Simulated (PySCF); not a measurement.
# The 30-electron isoelectronic series, non-relativistic

All values are computed (PySCF 2.14, energy differences of UHF-based or UKS calculations, no spin-orbit coupling). Each ion has its own even-tempered basis scaled to its charge (17s11p8d4f4g for the first); frozen: [Ne]. Ionisation energies in eV, correlation energies of the ion in mhartree.

| ion | configuration | UHF | LDA | PBE | PBE0 | r2SCAN | MP2 (outer shells) | E_corr MP2 | NIST (with spin-orbit, Breit and QED) |
| --- | --- | --- | --- | --- | --- | --- | --- | --- | --- |
| Hg(50+) | [Ar] 3d10 4s2 (1S) | 2762.5 | 2770.1 | 2770.8 | 2769.0 | 2764.5 | 2766.1 | -978.0 | 2981 ± 4 (t) |
| Pb(52+) | [Ar] 3d10 4s2 (1S) | 2962.3 | 2970.0 | 2970.9 | 2969.0 | 2964.4 | 2966.0 | -979.7 | 3211 ± 4 (t) |
| Po(54+) | [Ar] 3d10 4s2 (1S) | 3168.4 | 3176.3 | 3177.2 | 3175.2 | 3170.4 | 3172.1 | -983.1 | 3450 ± 5 (t) |
| Rn(56+) | [Ar] 3d10 4s2 (1S) | 3381.7 | 3389.7 | 3390.7 | 3388.7 | 3383.7 | 3385.5 | -986.9 | 3699 ± 5 (t) |
| Ra(58+) | [Ar] 3d10 4s2 (1S) | 3601.7 | 3609.9 | 3611.0 | 3608.9 | 3603.8 | 3605.6 | -990.5 | 3959 ± 6 (t) |
| Th(60+) | [Ar] 3d10 4s2 (1S) | 3828.5 | 3836.9 | 3838.0 | 3835.9 | 3830.6 | 3832.4 | -991.0 | 4230 ± 10 (t) |
| Pa(61+) | [Ar] 3d10 4s2 (1S) | 3944.4 | 3952.8 | 3954.0 | 3951.9 | 3946.5 | 3948.4 | -993.4 | 4370 ± 12 (t) |
| U(62+) | [Ar] 3d10 4s2 (1S) | 4061.4 | 4069.9 | 4071.1 | 4068.9 | 4063.4 | 4065.3 | -994.7 | 4513 ± 15 (t) |
| Pu(64+) | [Ar] 3d10 4s2 (1S) | 4304.0 | 4312.7 | 4313.9 | 4311.7 | 4306.1 | 4308.0 | -997.2 | 4807 ± 24 (t) |
| Cm(66+) | [Ar] 3d10 4s2 (1S) | 4547.1 | 4555.9 | 4557.3 | 4555.0 | 4549.1 | 4551.2 | -1001.1 | 5110 ± 40 (t) |

Each ion has its own basis, so a series isn't perfectly smooth.

NIST values marked (s) are semi-empirical, (t) theoretical. Open shells are high-spin determinants of the terms that Hund's rules give.

All relativistic terms are absent from the calculated values; where these lie close to NIST, scalar and spin-orbit shifts of opposite sign can cancel.
